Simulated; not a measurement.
Consider the ligand exchange at the Si–C bond: `[SiH3]C([SiH3])(Cl)Cl` + `[SH][GeH3]` → `[SiH3][S][GeH3]` + `[SiH3]C(Cl)Cl`.

Gas-phase electronic energies from the program, PBE0-D4/def2-TZVP geometries. CBS: MP2 limit from def2 TZ/QZ plus the TZ coupled-cluster correction, frozen cores. DFT in def2-TZVPP. B3LYP here is the variant with VWN-RPA as its local correlation; programs differ in this. For Ge outer-core shells are correlated without core-valence functions, which leaves a few kJ/mol of doubt a bond. Scalar relativity is left out up to krypton.

```tsv
level	ΔE (kJ/mol)
B3LYP-D4	-63.5
ωB97M-V	-63.3
PBE0	-71.2
CCSD/CBS(def2)	-66.9
```

Question: What does CCSD(T)/CBS give? (Estimate.)

Answer: the program gave: -64.8 kJ/mol. The listed levels differ from it by 1.3, 1.5, -6.4, -2.1 kJ/mol.

Largest T1 diagnostic among the species: 0.011.

The D4 term adds +6.3 kJ/mol with B3LYP and +3.5 kJ/mol with PBE0; it sums over pairs of atoms, weighted by their polarisabilities, and B3LYP, whose exchange is more repulsive, gets the larger term. In def2-TZVPP, CCSD(T) changes the Hartree–Fock value by +14.4 kJ/mol (the triples alone add +2.0 kJ/mol) and MP2 changes it by +12.9 kJ/mol.

CCSD(T)/CBS has its own doubt, a few kJ/mol and more with outer-core shells, so smaller differences from it don't rank the levels.

Wall-clock times of runs on species here (6 to 11 atoms): PBE0-D4/def2-TZVPP single point (4 runs), 1.6 to 5.5 s each on 2 to 4 threads; PBE0-D4/def2-TZVP vibrational analysis (3 runs), 33 s to 2.2 min each on 2 threads. They ran on Arm Neoverse V1 or Intel Xeon 6975P-C (where recorded). Some hosts were shared, so the times are rough. The program was a development build.
